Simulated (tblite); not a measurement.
Species: C₆H₉OP.
Geometry (GFN2-xTB, Å), atoms numbered from 1 in this order:
```
atom  x, y, z in Å
C1     2.8079    1.4275   -0.3682
C2     2.1818    0.7217    0.3678
C3     1.3882   -0.1324    1.2199
P4     0.3501   -1.1878    0.1217
O5     1.0379   -2.2401   -0.6363
C6    -1.3470   -1.3577    0.7338
C7    -1.1546   -0.3693   -0.4678
C8    -1.5249    1.0743   -0.2506
H9     3.3749    2.0465   -0.9970
H10    0.7650    0.4535    1.8956
H11    2.0332   -0.8057    1.7920
H12   -1.8792   -2.2749    0.5210
H13   -1.6524   -0.8967    1.6622
H14   -1.5155   -0.7696   -1.4119
H15   -2.6096    1.1835   -0.2511
H16   -1.1161    1.6978   -1.0434
H17   -1.1467    1.4415    0.7003
```

Method: GFN2-xTB as coded in tblite; computed harmonic values from a numerical Hessian at the method's own geometry, unscaled. This tight-binding method is rough: wavenumbers can miss measured ones by several per cent, in bad cases by 10 to 20. One conformer, not necessarily the lowest.

Harmonic wavenumbers (cm⁻¹): 29.9, 81.9, 146.1, 169.9, 182.2, 256.1, 270.8, 289.8, 299.4, 390.2, 401.6, 602.0, 643.3, 668.9, 698.2, 712.8, 784.7, 804.0, 886.6, 932.4, 979.0, 992.5, 1017.7, 1079.2, 1099.2, 1120.1, 1160.3, 1169.0, 1264.4, 1307.4, 1373.7, 1394.0, 1412.7, 1489.2, 1492.8, 2290.6, 2933.4, 2971.0, 2996.9, 3002.0, 3029.8, 3038.6, 3055.0, 3074.4, 3399.8.

A = 2336, B = 1448, C = 1092 MHz; mass 128.039 u (most abundant isotopes); point group C1, symmetry number 1.

**Question.** What is the zero-point energy?

**Answer.** Half the sum of the wavenumbers: 28697 cm⁻¹ = 82.05 kcal/mol.

**Question.** Give the ideal-gas entropy at 298.15 K and 1 bar in the rigid-rotor, harmonic-oscillator model (classical rotation).

**Answer.** Translation 40.48, rotation 28.85, vibration 28.45: S = 97.8 cal/(mol K).

**Question.** And Cp and H(298.15 K) − H(0)?

**Answer.** Cp = 37.38 cal/(mol K), of which vibrations give 29.43 (their classical limit is 45 R = 89.4); H(298.15 K) − H(0) = 6.83 kcal/mol without the zero-point energy, 4.46 from vibrations.

**Question.** Which modes carry the vibrational entropy at 298.15 K?

**Answer.** 29.9 cm⁻¹: 5.84; 81.9 cm⁻¹: 3.84; 146.1 cm⁻¹: 2.72; 169.9 cm⁻¹: 2.44; 182.2 cm⁻¹: 2.31; 256.1 cm⁻¹: 1.69 cal/(mol K); the other 39 give 9.62 together.

**Question.** What must be added to the electronic energy to get the Gibbs energy at 298.15 K and 1 bar?

**Answer.** ZPE + [H(298.15 K) − H(0)] − T·S = 82.05 + 6.83 − 29.15 = 59.73 kcal/mol.

**Question.** How do the functions run with temperature in this model?

**Answer.** 
```csv
T (K),S (cal/(mol K)),Cp (cal/(mol K)),H − H(0) (kcal/mol),G − H(0) (kcal/mol),ln q(vib)
50,58.5,12.5,0.50,-2.43,0.68
100,69.0,18.4,1.27,-5.63,1.80
373.15,106.9,44.0,9.88,-30.01,8.68
500,121.1,53.3,16.08,-44.48,11.81
750,145.3,65.9,31.12,-77.89,17.68
1000,165.5,74.2,48.69,-116.82,23.05
```

q(vib) and H(0) count from the zero-point level.

Hindered rotation and anharmonicity are outside this model. Other conformers, if any are populated, would add a mixing term that is left out. The structure is chiral; the term R ln 2 for an equal mix with its mirror image is left out.

The GFN2-xTB harmonic vibrations run behind this (17 atoms in its input) took 5.1 s (wall time) on one thread of Intel Xeon at 2.5 GHz. The host was shared with other jobs.
